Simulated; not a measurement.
# One reagent, a row of partners

Four-centre ligand exchange: H₂ meets different compounds of Al. Each row is one chosen step, not always the lowest open to these reactants.

Gas-phase electronic energies, without zero-point energy, by CCSD(T) at an estimated basis limit (MP2 extrapolated from triple and quadruple zeta, plus CCSD(T) − MP2 in triple zeta); the program, def2-TZVPP and QZVPP, frozen cores, on PBE0-D4/def2-TZVP structures. Extrapolation: Hartree–Fock as exp(−7.88 √X), correlation as X^−2.97. All energies, in eV, count from the separated reactants, without counterpoise correction; the start and end structures are the complexes reached by relaxing down from the saddle, and deeper ones may exist. Brackets give SMILES, or, where every atom is bracketed, only which atoms are joined. Steps whose reference was doubtful or whose search ended elsewhere are left out.

| reactants | products | broken | formed | start structure | saddle | end structure |
| --- | --- | --- | --- | --- | --- | --- |
| C₂H₈AlN ([CH3][N]([CH3])[AlH2]) + H₂ | C₂H₇N (CNC) + AlH₃, still joined by a dative Al–N bond | Al–N, H–H | Al–H, H–N | -0.027 | 0.873 | -0.668 |
| CH₅AlClN ([CH3][Al]([NH2])[Cl]) + H₂ | CH₄AlCl ([CH3][AlH][Cl]) + NH₃, still joined by a dative Al–N bond | Al–N, H–H | Al–H, H–N | -0.041 | 0.929 | -0.512 |
| CH₆AlNO ([CH3][Al]([NH2])[OH]) + H₂ | CH₅AlO ([CH3][AlH][OH]) + NH₃, still joined by a dative Al–N bond | Al–N, H–H | Al–H, H–N | -0.036 | ? | -0.381 |
| AlH₃O₃ ([OH][Al]([OH])[OH]) + H₂ | AlH₃O₂ ([OH][AlH][OH]) + H₂O, still joined by a dative Al–O bond | Al–O, H–H | Al–H, H–O | -0.068 | 1.056 | 0.236 |
| AlN₂H₅O ([NH2][Al]([NH2])[OH]) + H₂ | AlN₂H₅ ([NH2][AlH][NH2]) + H₂O, still joined by a dative Al–O bond | Al–O, H–H | Al–H, H–O | -0.028 | 1.220 | 0.523 |
| CH₃AlBrF ([CH3][Al]([F])[Br]) + H₂ | CH₄AlF ([CH3][AlH][F]) + HBr, still joined by a dative Al–Br bond | Al–Br, H–H | Al–H, Br–H | -0.093 | 1.491 | 1.244 |

Task: What is the height of the saddle for CH₆AlNO ([CH3][Al]([NH2])[OH]) + H₂? (Judge from chemistry; the value comes from the calculation.)

Result: By the calculation: 0.987 eV relative to the separated reactants, between the members at 0.929 and 1.056; above its start structure the barrier is 0.987 − (-0.036) ≈ 1.023 eV.

The T1 diagnostic stays at or below 0.013. The filled d shells of Br are correlated in sets not built for that, so values that involve them are less sure.

For scale, one of the runs: CCSD(T)/def2-TZVPP, 275 basis functions, launched by `dft run in.yaml --threads 4 --pin off --events-out ev --progress --plain --max-ram 9574MiB`. Time: 3.2 min of wall clock on 4 CPU threads of an Arm Neoverse V1; the host was shared. Peak host memory: 7.4 GiB.
